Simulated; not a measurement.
Question: The dubnium ion Db4+ is in [Rn] 5f14 6d1. Method: scalar-relativistic Kohn-Sham, PBE, spin-polarised, spherical densities, finite nucleus; Fermi nuclear charge, rms radius of each element as measured or else 0.836 A^(1/3) + 0.57 fm; computed with a radial shooting solver on a logarithmic mesh with Libxc functionals. Open shells are filled with parallel spins first. One electron is removed from 6d, 6p, 5f, 6s in turn, with full relaxation. Which removal costs least, and what does each cost?

Answer: 6d 44.007 eV; 5f 72.757 eV; 6p 82.755 eV; 6s 131.63 eV. The 6d electron leaves first.

Timing: 5 timed runs behind this took 0.27 to 0.31 s of wall time each (median 0.29 s), on one thread (processor not recorded).
